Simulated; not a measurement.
`C[SiH](N)C=N`. Total charge 0; spin multiplicity 1.

Z-matrix (Å, degrees):
```
C
Si 1 1.865
H 1 1.092 2 111.4
H 1 1.093 2 110.5 3 -119.9
H 1 1.093 2 110.7 3 120.9
N 2 1.720 1 109.3 3 -66.1
C 2 1.893 1 110.4 3 176.4
H 2 1.493 1 110.4 3 57.9
H 6 1.006 2 121.7 1 156.0
H 6 1.006 2 120.5 1 6.8
N 7 1.271 2 123.7 1 110.3
H 7 1.099 2 120.3 1 -69.4
H 11 1.026 7 109.3 2 0.4
```

Problem. What are the harmonic wavenumbers in cm⁻¹ at PBE0-D4/def2-TZVP (finite differences of forces, unscaled)? (Best estimate.)

Solution. The calculation gave: 57, 127, 155, 185, 223, 271, 345, 446, 596, 631, 669, 701, 795, 827, 871, 901, 915, 1198, 1224, 1276, 1424, 1450, 1450, 1583, 1676, 2177, 3025, 3050, 3135, 3137, 3380, 3618, 3711.

Problem. Is this a minimum?

Solution. Yes, all 33 modes are real.

Problem. Give the ideal-gas thermochemistry at 298.15 K and 1 bar (rigid rotor, harmonic oscillator; point group C1, symmetry number 1).

Solution. Zero-point energy 270.5 kJ/mol; H(298) − E = 294.3 kJ/mol; entropy 361.6 J/(mol·K), of which translation 164.7, rotation 111.3, vibration 85.6; G(298) − E = 186.5 kJ/mol. Modes under 100 cm⁻¹ are hindered rotations or soft bends, so the harmonic entropy is rough.

Problem. And at 400, 500, 600, 800 and 1000 K?

Solution. 
```tsv
T (K)	H − E (kJ/mol)	S (J/mol/K)	G − E (kJ/mol)
400	308.2	401.5	147.6
500	324.1	436.9	105.6
600	341.8	469.2	60.3
800	381.5	526.1	-39.4
1000	425.7	575.3	-149.7
```

Problem. Rotational constants (cm⁻¹)?

Solution. 0.1798, 0.09817, 0.07524.

Wall times of runs on this molecule (13 atoms): PBE0-D4/def2-TZVP relaxation, 71 s; PBE0-D4/def2-TZVP vibrational analysis, 2.8 min. They ran on 4 threads of Arm Neoverse V2. The hosts were shared, so the times are rough. The program was a development build.
